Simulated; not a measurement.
Geometry (Å), basis def2-TZVPD:
```xyz
2

Hg     0.00000     0.00000    -0.39797
Cl     0.00000     0.00000     1.87280
```

Output of a run of the program:

```
WARN dft: RAYON_NUM_THREADS=1 ignored (pool sized by the plan → 1); use --threads N
Functional definition: PBE
integrals: 0.02 GiB planned
670 factors; their error is unknown
mean field: 0.26 GiB planned
mean field evaluation 1: about -16665.4996 eV, gradient 5.8e1 eV
mean field evaluation 2: about -16493.7807 eV, gradient 1.5e2 eV
mean field evaluation 4: about -16683.5326 eV, gradient 1.5e1 eV
mean field evaluation 8: about -16684.5998 eV, gradient 8.6e-2 eV
mean field evaluation 16: about -16684.5929 eV, gradient 9.7e-6 eV
mean field evaluation 32: about -16683.2281 eV, gradient 6.7e-4 eV
mean field -16684.59294010 eV, -613.1474813253 hartree, gradient 7.1e-6 eV, S^2 2.003761; 5 other end points of the search recorded, 0 dependent functions left out
reference -16684.59298667 eV, -613.1474830368 hartree; 19, 17 occupied and 73, 75 virtual orbitals, 670 factors
Total energy: -16684.59298667 eV, -613.1474830368 hartree
```

Problem. Write an input that produces this run.

Solution. This is not unique; one that fits is 
Input:
```yaml
crystal:
  periodic: [false, false, false]
  atoms:
    - {symbol: Hg, position_ang: [-0.00000000, -0.00000000, -0.39797072]}
    - {symbol: Cl, position_ang: [0.00000000, 0.00000000, 1.87280339]}
basis:
  gaussian:
    orbitals: def2-TZVPD
hamiltonian:
  xc: {name: PBE}
total_charge: 1
magnetization: {spin_polarized: true, initial_magnetization: 2}
```
